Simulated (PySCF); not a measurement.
Mapped SMILES: `[O:1]=[N+:2]([O-:3])[c:4]1[cH:5][cH:6][cH:7][s:8]1`. Hydrogens are named by the atom that carries them.

Geometry: PBE0-D3(BJ)/def2-SVP; GIAO absolute shieldings from PySCF 2.14, gas phase, non-relativistic, averaged over equivalent atoms.

At mPW1PW91/pcSseg-1 (158 basis functions, 14 s wall time on 1 thread of an Arm Neoverse V2, shared host):
| atoms | σ (ppm) |
| --- | --- |
| O1/O3 | -285.9 |
| N2 | -122.4 |
| C4 | 20.9 |
| C7 | 42.5 |
| C5 | 49.9 |
| C6 | 52.1 |
| S8 | 271.2 |
| H(C5) | 23.35 |
| H(C7) | 24.01 |
| H(C6) | 24.24 |

Problem. What do these become at LDA/pcSseg-1?

Solution. 
```tsv
atoms	σ at LDA/pcSseg-1	change
O1/O3	-272.7	+13.2
N2	-101.5	+20.9
C4	12.1	-8.8
C7	38.3	-4.2
C5	45.0	-4.9
C6	44.9	-7.2
S8	227.2	-44.0
H(C5)	23.03	-0.32
H(C7)	23.67	-0.34
H(C6)	23.76	-0.48
```

The largest change is at S8 (aromatic ring sulfur). Cost: 158 basis functions, 17 s wall time on 1 thread of an Arm Neoverse V2, shared host. The order of the carbon signals changes between the two levels.
